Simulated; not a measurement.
Total energies of Ru(C5H4Me)(CO)2(SiCl3) (C8H7Cl3O2RuSi) from the program at PBE0-D4/def2-SVP, gas phase (1 Eh = 27.2114 eV = 2625.5 kJ/mol). The reference geometry is relaxed at PBE0-D4/def2-SVP.

```tsv
atom	x (Å)	y (Å)	z (Å)
Ru1	-0.517	0.431	0.006
C2	0.536	-1.553	-0.392
C3	0.043	-2.915	-0.032
C4	0.346	-0.877	-1.627
C5	1.055	0.371	-1.584
C6	1.703	0.457	-0.320
C7	1.363	-0.705	0.428
H8	-0.167	-2.995	1.043
H9	0.805	-3.670	-0.282
H10	-0.874	-3.166	-0.582
H11	-0.236	-1.251	-2.469
H12	1.118	1.106	-2.384
H13	2.339	1.275	0.020
H14	1.710	-0.937	1.435
C15	-1.596	-0.085	1.438
O16	-2.227	-0.449	2.322
C17	-1.962	1.182	-0.907
O18	-2.833	1.622	-1.506
Si19	-0.258	2.487	1.068
Cl20	1.034	2.377	2.705
Cl21	0.603	3.920	-0.180
Cl22	-1.986	3.375	1.802
```

| state | geometry | energy (Eh) |
| --- | --- | --- |
| charge 0 singlet | reference | -2222.86895 |
| charge 1 doublet | reference | -2222.55254 |
| charge -1 doublet | reference | -2222.85957 |
| charge 0 triplet | relaxed at PBE0-D4/def2-SVP | -2222.76440 |

In the def2 sets Ru takes a core potential; there is no spin–orbit coupling.

Q: Work out the vertical ionisation energy to the doublet.

A: E(charge 1 doublet) − E(charge 0 singlet) = -2222.55254 − (-2222.86895) = 0.31641 Eh = 8.61 eV. For comparison, −ε of the highest occupied level is 7.11 eV at this level, 1.50 eV less.

Q: Work out the vertical electron affinity, to the doublet.

A: E(charge 0 singlet) − E(charge -1 doublet) = -2222.86895 − (-2222.85957) = -0.00938 Eh = -0.26 eV; negative, so the extra electron isn't bound. The basis lacks diffuse functions, which makes affinities too small.

Q: Give the fundamental gap IE − EA, the Mulliken electronegativity (IE + EA)/2 and the hardness (IE − EA)/2.

A: From the values in Eh: IE − EA = 0.31641 − (-0.00938) = 0.32579 Eh = 8.87 eV; (IE + EA)/2 = 4.18 eV; (IE − EA)/2 = 4.43 eV. The HOMO–LUMO gap of the same run is 5.98 eV, 2.89 eV smaller than the fundamental gap.

Q: Which of the charge 0 states is lowest, and how far above it are the others?

A: The singlet. triplet: -2222.76440 − (-2222.86895) = 0.10455 Eh = 274.5 kJ/mol. A quintet, which d6 allows, wasn't run and may lie lower.

At PBE0-D4/def2-SVP the highest occupied level of the charge -1 doublet lies above zero (up to 1.66 eV). By energy differences it is unbound by 0.26 eV (vertical, to the charge 0 singlet, at PBE0-D4/def2-SVP) and held by the finite basis.

Timing: 4 timed runs behind this (PBE0-D4/def2-SVP single point; inputs of 22 atoms) needed 14 to 86 s of wall time each, on 4 threads of Arm Neoverse V2. Launch command: `dft run in.yaml --threads 4 --pin off --events-out ev --progress --plain --max-ram 6963MiB`. The hosts were shared, so the times are rough. The program was a development build.
